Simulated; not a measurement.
Reactions of H$_{6}$O$_{2}$Si$_{2}$Sn (`[SiH3][O][Sn][O][SiH3]`).

Program: an electronic-structure code. Geometries: PBE0-D4/def2-TZVP. ΔE: electronic, gas phase. CCSD(T)/CBS adds triple-zeta CCSD(T) − MP2 to the extrapolated MP2 energy (def2 sets, frozen cores). This one scheme is used for every species. def2 core potentials past Kr. For Ga, Sn outer-core shells are correlated without core-valence functions, which leaves a few kJ/mol of doubt a bond. Scalar relativity is left out up to krypton. Each species was taken in one conformer, which may not be the lowest.

Question: Order these by ΔE at CCSD(T)/CBS, lowest first. (Estimate.)
A. `[SiH3][O][Sn][O][SiH3]` + CH₃SH → `C[S][Sn][O][SiH3]` + `O[SiH3]`
B. `[SiH3][O][Sn][O][SiH3]` + `[OH][Ga]([Cl])[Cl]` → `[SiH3][O][Ga]([Cl])[Cl]` + `[OH][Sn][O][SiH3]`
C. `[SiH3][O][Sn][O][SiH3]` + `CNCF` → `CN([SiH3])CF` + `[OH][Sn][O][SiH3]`
D. `[SiH3][O][Sn][O][SiH3]` → `[OH][Sn][O][SiH3]` + `[SiH2]`
E. `[SiH3][O][Sn][O][SiH3]` + NH₃ → `[NH2][Sn][O][SiH3]` + `O[SiH3]`
F. `[SiH3][O][Sn][O][SiH3]` + `C=C=C[SiH3]` → `[SiH3]C=C=C[SiH3]` + `[OH][Sn][O][SiH3]`

Answer: A (-2.4 kJ/mol), B (+7.2 kJ/mol), E (+53.8 kJ/mol), C (+64.4 kJ/mol), F (+89.9 kJ/mol), D (+340.7 kJ/mol).

Largest T1 diagnostic: 0.016, for `[OH][Sn][O][SiH3]`.

Wall times of runs on species here: PBE0-D4/def2-TZVP vibrational analysis (12 runs), 0.9 s to 3.8 min each. They ran on 2 to 4 threads of various AMD EPYC, Arm Neoverse and Intel Xeon processors (where recorded), plus one NVIDIA H100 GPU for one of the runs. Some shared hosts and GPUs; development build.
